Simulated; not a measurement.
Reaction (substitution at a C–C bond): `CCC(CC)C(C)C` + `CCCCN` → `CCCCNC(C)C` + `CCCCC`

Gas-phase electronic energies from the program, PBE0-D4/def2-TZVP geometries. CCSD(T)/CBS is the MP2 limit (def2-TZVPP, def2-QZVPP) plus CCSD(T) − MP2 in def2-TZVPP, frozen cores. Functionals use def2-TZVPP. Each species was taken in one conformer, which may not be the lowest.

CCSD(T)/CBS gives +0.21 eV.

(1) Another level gave +0.11 eV. Which?
A. r2SCAN/def2-TZVPP
B. MP2/def2-TZVPP
C. SCS-MP2/def2-TZVPP
D. HF/def2-TZVPP

Largest T1 diagnostic among the species: 0.009.

## Answers

(1) A. r2SCAN 0.11, HF/def2-TZVPP -0.05, SCS-MP2/def2-TZVPP 0.18, MP2/def2-TZVPP 0.25 eV.

From PBE to PBE0 (25 % exact exchange), in def2-TZVPP and without D4, ΔE moves by +0.03 eV. In def2-TZVPP, CCSD(T) changes the Hartree–Fock value by +0.25 eV (the triples alone add +0.03 eV) and MP2 changes it by +0.30 eV.

CCSD(T)/CBS has its own doubt, a few kJ/mol and more with outer-core shells, so smaller differences from it don't rank the levels.

Wall times of runs on species here: CCSD(T)/def2-TZVPP single point (4 runs), 22 s to 4.1 min each. They ran on 2 to 6 threads of AMD EPYC 7R13 or Intel Xeon 6975P-C (where recorded), plus one NVIDIA H100 GPU for 3 of the runs. Some shared hosts and GPUs; development build.
